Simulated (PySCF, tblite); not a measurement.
Isomers of C5H6F3N. All values are computed: GFN2-xTB (tblite) harmonic vibrations without scaling, gas phase. Against measured fundamentals such values can be off by several per cent, at times by over 20. One conformer each.

Electronic energies: PBE0/pcSseg-1 single points on the GFN2-xTB geometries (PySCF, gas phase).

```json
{"SMILES": "[H]/N=C/C(=C)CC(F)(F)F", "electronic energy, lowest = 0 (kcal/mol)": "11.6"}
{"SMILES": "FC(F)(F)C1=NCCC1", "electronic energy, lowest = 0 (kcal/mol)": "0.0"}
{"SMILES": "C#C[C@](C)(N)C(F)(F)F", "electronic energy, lowest = 0 (kcal/mol)": "37.7"}
{"SMILES": "[H]/N=C(/CC=C)C(F)(F)F", "electronic energy, lowest = 0 (kcal/mol)": "21.1"}
```

Q: How do GFN2-xTB zero-point energies change the relative energies?

A: 
```
                SMILES  ZPE (kcal/mol)  of it from modes above 1550 cm⁻¹  electronic (kcal/mol)  with ZPE, lowest = 0 (kcal/mol)  lowest mode (cm⁻¹)  rings
      FC(F)(F)C1=NCCC1            66.9                              28.2                    0.0                              0.0                  25      1
[H]/N=C/C(=C)CC(F)(F)F            65.0                              31.3                   11.6                              9.6                  30      0
[H]/N=C(/CC=C)C(F)(F)F            64.9                              31.6                   21.1                             19.2                  33      0
 C#C[C@](C)(N)C(F)(F)F            64.4                              31.0                   37.7                             35.2                  59      0
```

The zero-point energies span 2.5 kcal/mol, from `C#C[C@](C)(N)C(F)(F)F` to `FC(F)(F)C1=NCCC1`. The order is unchanged.

Q: And how do the electronic energies of GFN2-xTB itself compare?

A: `FC(F)(F)C1=NCCC1` 0.0; `[H]/N=C/C(=C)CC(F)(F)F` 27.7; `[H]/N=C(/CC=C)C(F)(F)F` 33.4; `C#C[C@](C)(N)C(F)(F)F` 42.5 kcal/mol, lowest = 0. Against the energies above, taken from the same isomer `FC(F)(F)C1=NCCC1`, the largest difference is 16.1 kcal/mol.

Q: What do entropy and thermal enthalpy add at 298.15 K and 1 bar (rigid rotor, harmonic oscillator, one conformer each)?

A: 
| SMILES | point group | symmetry number | S (cal/(mol K)) | H − H(0) (kcal/mol) | ZPE + H − H(0) − TS (kcal/mol) |
| --- | --- | --- | --- | --- | --- |
| [H]/N=C/C(=C)CC(F)(F)F | C1 | 1 | 96.1 | 6.38 | 42.7 |
| [H]/N=C(/CC=C)C(F)(F)F | C1 | 1 | 97.7 | 6.54 | 42.4 |
| C#C[C@](C)(N)C(F)(F)F | C1 | 1 | 96.5 | 6.90 | 42.6 |

Not tabulated: `FC(F)(F)C1=NCCC1` (lowest mode only 25 cm⁻¹).

Cost: 4 of the runs behind this (PBE0/pcSseg-1 NMR shielding; inputs of 15 atoms) took 22 to 30 s of wall time each, on one thread (processor not recorded).
